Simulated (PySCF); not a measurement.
These 5 structures share the formula C5H16N2Si2. Method used: PySCF 2.14.0, PBE0-D3(BJ)/def2-SVP geometry optimisation, gas phase. Energies are electronic, without zero-point or thermal terms, for one conformer each. No frequencies were run at this level. Point groups hold within 0.08 Å.

Problem. Rank from lowest to highest electronic energy at this level (kcal/mol).
A. `[CH3:1][C@@H:2]1[CH2:3][SiH2:4][NH:5][Si@@H:6]1[N:7]([CH3:8])[CH3:9]` with N5–Si6–N7–C8 148°, C1–C2–C3–Si4 -164°, C2–C3–Si4–N5 31°, C3–Si4–N5–Si6 -12°, Si4–N5–Si6–N7 117°
B. `[NH2:1][Si@@H:2]([CH2:3][SiH3:4])[N:5]1[CH2:6][CH2:7][CH2:8][CH2:9]1` with H–N1–Si2–C3 -62° and 94°, N1–Si2–C3–Si4 -33°, N1–Si2–N5–C6 50°, Si2–N5–C6–C7 116°, N5–C6–C7–C8 24°, C6–C7–C8–C9 -1°, C7–C8–C9–N5 -23°
C. `[CH3:1][CH2:2][CH2:3][Si@H:4]1[NH:5][Si@H:6]([CH2:7][CH3:8])[NH:9]1` with C1–C2–C3–Si4 180°, C2–C3–Si4–N5 66°, N5–Si6–C7–C8 -163°
D. `[CH3:1][CH2:2][CH2:3][Si@H:4]1[NH:5][Si@@H:6]([CH2:7][CH3:8])[NH:9]1` with C1–C2–C3–Si4 179°, C2–C3–Si4–N5 65°, N5–Si6–C7–C8 166°
E. `[CH3:1][CH2:2][C:3]([CH3:4])([CH3:5])[N:6]1[SiH2:7][NH:8][SiH2:9]1` with C1–C2–C3–C4 -179°, C2–C3–N6–Si7 49°

Solution. D (0.0), C (0.1), A (17.3), E (17.4), B (33.2).

As drawn, the lowest has a four-membered ring, which the highest lacks. Neighbours under 2.5 kcal/mol apart (CCC[Si@H]1N[Si@@H](CC)N1 and CCC[Si@H]1N[Si@H](CC)N1; C[C@@H]1C[SiH2]N[Si@@H]1N(C)C and CCC(C)(C)N1[SiH2]N[SiH2]1) can change places with a better method, another conformer or zero-point energy. CCC[Si@H]1N[Si@@H](CC)N1 and CCC[Si@H]1N[Si@H](CC)N1 are stereoisomers, 0.1 kcal/mol apart in the conformers taken.

| SMILES | E (Eh) | E rel (kcal/mol) | dipole (D) | point group | A, B, C (MHz) |
| --- | --- | --- | --- | --- | --- |
| CCC[Si@H]1N[Si@@H](CC)N1 | -887.76496 | 0.0 | 0.82 | C1 | 2350, 509.5, 481.0 |
| CCC[Si@H]1N[Si@H](CC)N1 | -887.76474 | 0.1 | 0.04 | C1 | 4205, 444.2, 430.2 |
| C[C@@H]1C[SiH2]N[Si@@H]1N(C)C | -887.73735 | 17.3 | 0.84 | C1 | 1678, 884.7, 724.0 |
| CCC(C)(C)N1[SiH2]N[SiH2]1 | -887.73729 | 17.4 | 0.13 | C1 | 1648, 905.1, 809.2 |
| N[Si@@H](C[SiH3])N1CCCC1 | -887.71208 | 33.2 | 1.04 | C1 | 2572, 580.5, 505.0 |

Problem. How do the relative energies change in single points at PBE0/pcSseg-1 (no added dispersion term) on the same geometries?

Solution. 
```
                       SMILES  PBE0-D3(BJ)/def2-SVP (kcal/mol)  PBE0/pcSseg-1 (kcal/mol)  shift
     CCC[Si@H]1N[Si@@H](CC)N1                              0.0                       0.1   +0.1
      CCC[Si@H]1N[Si@H](CC)N1                              0.1                       0.0   -0.1
C[C@@H]1C[SiH2]N[Si@@H]1N(C)C                             17.3                      21.2   +3.9
    CCC(C)(C)N1[SiH2]N[SiH2]1                             17.4                      21.1   +3.7
     N[Si@@H](C[SiH3])N1CCCC1                             33.2                      36.4   +3.2
```

Each column counts from its own lowest isomer. CCC[Si@H]1N[Si@H](CC)N1 becomes the lowest; the largest shift is 3.9 kcal/mol.

Problem. As an exercise, what shares would exp(−E/RT) give at 500 K from these electronic energies alone (no entropy, no degeneracies)?

Solution. RT = 0.994 kcal/mol: CCC[Si@H]1N[Si@@H](CC)N1 53.5 %, CCC[Si@H]1N[Si@H](CC)N1 46.5 %, C[C@@H]1C[SiH2]N[Si@@H]1N(C)C under 0.1 %, CCC(C)(C)N1[SiH2]N[SiH2]1 under 0.1 %, N[Si@@H](C[SiH3])N1CCCC1 under 0.1 %.

Wall times with 25 atoms in the input: PBE0/pcSseg-1 NMR shielding (5 runs), 63 s to 2.2 min each; PBE0-D3(BJ)/def2-SVP geometry optimisation (5 runs), 4.2 to 10 min each. They ran on one thread of various AMD EPYC and Arm Neoverse processors. The times give a sense of scale, and aren't a controlled comparison. The hosts were shared with other jobs, which can slow a run.
